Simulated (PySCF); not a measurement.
Assigning NMR signals

Molfile (atoms numbered from 1):
```
C8H6N2
     RDKit          3D

 16 17  0  0  0  0  0  0  0  0999 V2000
   -2.3947   -2.0083   -0.8837 N   0  0  0  0  0  0  0  0  0  0  0  0
   -1.5460   -1.3837   -0.4366 C   0  0  0  0  0  0  0  0  0  0  0  0
   -0.4824   -0.6311    0.1210 C   0  0  1  0  0  0  0  0  0  0  0  0
    0.9138   -1.2402    0.1200 C   0  0  0  0  0  0  0  0  0  0  0  0
    1.8169   -0.0634   -0.1139 C   0  0  0  0  0  0  0  0  0  0  0  0
    1.1572    1.0698   -0.3098 C   0  0  0  0  0  0  0  0  0  0  0  0
   -0.3114    0.8732   -0.1781 C   0  0  1  0  0  0  0  0  0  0  0  0
   -1.1995    1.6058   -1.0057 C   0  0  0  0  0  0  0  0  0  0  0  0
   -1.9059    2.2130   -1.6706 N   0  0  0  0  0  0  0  0  0  0  0  0
   -0.7754    0.3938    1.1781 C   0  0  0  0  0  0  0  0  0  0  0  0
    1.1337   -1.7409    1.0662 H   0  0  0  0  0  0  0  0  0  0  0  0
    1.0204   -1.9799   -0.6783 H   0  0  0  0  0  0  0  0  0  0  0  0
    2.8863   -0.1785   -0.1225 H   0  0  0  0  0  0  0  0  0  0  0  0
    1.5743    2.0346   -0.5358 H   0  0  0  0  0  0  0  0  0  0  0  0
   -1.8120    0.5611    1.4355 H   0  0  0  0  0  0  0  0  0  0  0  0
   -0.0829    0.4837    2.0028 H   0  0  0  0  0  0  0  0  0  0  0  0
  1  2  3  0
  3  2  1  6
  3  4  1  0
  4  5  1  0
  5  6  2  0
  6  7  1  0
  7  8  1  6
  8  9  3  0
  7 10  1  0
  7  3  1  0
 10  3  1  0
  4 11  1  0
  4 12  1  0
  5 13  1  0
  6 14  1  0
 10 15  1  0
 10 16  1  0
M  END
```

Computational details: GIAO PBE0/pcSseg-1 shieldings, coordinates at the GFN2-xTB level, in PySCF 2.14.0 with density-fitted response routines (relativity neglected, gas phase, single conformer).

References, each an isolated molecule treated in the same way: 13C (186.93 ppm), 1H (31.72 ppm) vs TMS.

Problem. Assign these signals to the numbered atoms. 13C{1H} NMR (computed): δ 140.3 (CH), 140.3 (CH), 123.0 (C), 121.5 (C), 44.7 (CH2), 35.6 (CH2), 33.7 (C), 24.9 (C).

Solution. 
140.3 → C6, alkene CH: an sp2 carbon of a C=C bond
140.3 → C5, alkene CH
123.0 → C2, nitrile carbon: this is the usual window of a C≡N carbon, which has no attached hydrogen
121.5 → C8, nitrile carbon
44.7 → C4, allylic sp3 CH2: saturated and bonded to C and H only
35.6 → C10, three-membered-ring carbon: aliphatic region, no heteroatom directly attached
33.7 → C7, three-membered-ring carbon
24.9 → C3, three-membered-ring carbon

C6 and C5; C2 and C8; C10 and C7 lie closer than the usual error of such a calculation, so a measured spectrum could show them in the other order.

Problem. Assign these signals to the numbered atoms. 1H NMR (500 MHz, computed): δ 6.18 (d, 1H), 5.78 (m, 1H), 3.16 (m, 1H), 2.76 (m, 1H), 1.92 (m, 1H), 0.75 (m, 1H).

Solution. 
```tsv
δ (ppm)	atoms	environment	reason
6.18	H14	hydrogen on an alkene CH	a vinylic proton, deshielded by the sp2 carbon and the C=C anisotropy
5.78	H13	hydrogen on an alkene CH	–
3.16	H12	hydrogen on an allylic sp3 CH2	allylic position
2.76	H11	hydrogen on an allylic sp3 CH2	–
1.92	H15	hydrogen on a three-membered-ring carbon	–
0.75	H16	hydrogen on a three-membered-ring carbon	cyclopropane-type protons are shielded by the ring
```

Shifts are as computed. Against solution values, carbons near 30 ppm lie about +3 ppm off and those near 130 ppm about +5 ppm. Of 1211 compounds with measured shifts, 218 miss one by over three times the rms of a fit or turn the order of signals round; such compounds aren't used in these exercises. No couplings were computed; multiplicities are counted from neighbouring protons, with m where these are inequivalent, close in shift, in a saturated or five-membered ring or joined by F or P, and br s for small geminal =CH2 splittings.

Time and hardware: the PBE0/pcSseg-1 NMR shielding run behind this (16 atoms in its input) took 43 s of wall time on one thread (processor not recorded).
